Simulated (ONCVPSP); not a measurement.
**Logarithmic derivatives: V (Z = 23), ONCV**

vanadium (V), optimised norm-conserving Vanderbilt (ONCV), made with ONCVPSP 4.0.1 (revPBE, scalar-relativistic). Core [Ar], reference 3d3 4s1.5 4p0.5. Waves: 4s: rc 3.05 bohr, ncon 4, nbas 9, qcut 1.9 1/bohr, 2 projectors, debl 1.3 Ha; 4p: rc 3.05 bohr, ncon 4, nbas 9, qcut 3.2 1/bohr, 2 projectors, debl 2.2 Ha; 3d: rc 1.25 bohr, ncon 4, nbas 9, qcut 11.9 1/bohr, 3 projectors, debl 1.3 Ha. Local part: polynomial inside 0.80 bohr (lpopt 5, dvloc0 4 Ha). Core correction: polynomial model core, fcfact 0.55.

The phase is arctan(r·R′/R) of the radial function R(r), unwrapped; energies in Ha, scanned from -2 to 5 Ha. A pole is an energy at which the radial function vanishes at the test radius. The pseudo phase is shifted by a multiple of π to meet the all-electron one at the reference energy, and phase errors are pseudo minus all-electron; the curves can meet again beyond the range given. Levels narrower than the energy grid can be missing from the lists of poles. n/a: not evaluated, since a narrow level or a reset projector energy made the automatic matching unsafe.

For each channel, where are the poles, and over which energies does the pseudopotential scatter like the atom?

```json
{"channel": "s", "radius (bohr)": "3.10", "reference energy (Ha)": "-0.19", "poles, all-electron": "0.42, 3.26", "poles, pseudo": "0.42, 2.52, 4.51", "unbroken range about the reference energy with phases within 0.05 rad": "below 1.5", "phase error 1 Ha above the reference energy (rad)": "-0.001"}
{"channel": "p", "radius (bohr)": "3.10", "reference energy (Ha)": "-0.06", "poles, all-electron": "0.79, 3.65", "poles, pseudo": "0.70, 0.89, 3.57", "unbroken range about the reference energy with phases within 0.05 rad": "n/a", "phase error 1 Ha above the reference energy (rad)": "n/a"}
{"channel": "d", "radius (bohr)": "1.27", "reference energy (Ha)": "-0.21", "poles, all-electron": "1.50", "poles, pseudo": "1.50", "unbroken range about the reference energy with phases within 0.05 rad": "the whole range", "phase error 1 Ha above the reference energy (rad)": "-0.000"}
```

Note: ghosts flagged at negative energy: s at -85.0 eV; GHOST(+) flagged for p at 21.6 eV. A true bound ghost makes a file unfit for plane-wave use.

Phases in the s channel:

```csv
E (Ha),all-electron,pseudo
-1.98,1.354,1.353
-1.62,1.316,1.316
-1.26,1.254,1.253
-0.90,1.122,1.121
-0.54,0.643,0.642
-0.18,-0.978,-0.978
0.18,-1.453,-1.454
0.54,-1.617,-1.617
0.90,-1.761,-1.762
1.26,-2.091,-2.093
1.62,-3.764,-3.824
1.98,-4.425,-4.469
2.34,-4.574,-4.639
2.70,-4.644,-4.835
3.06,-4.691,-7.479
3.42,-4.729,-7.731
3.78,-4.769,-7.792
4.14,-4.821,-7.827
4.50,-4.916,-7.853
4.86,-5.240,-7.878
```

The ONCVPSP run behind this took 5.9 s on one thread (processor not recorded).
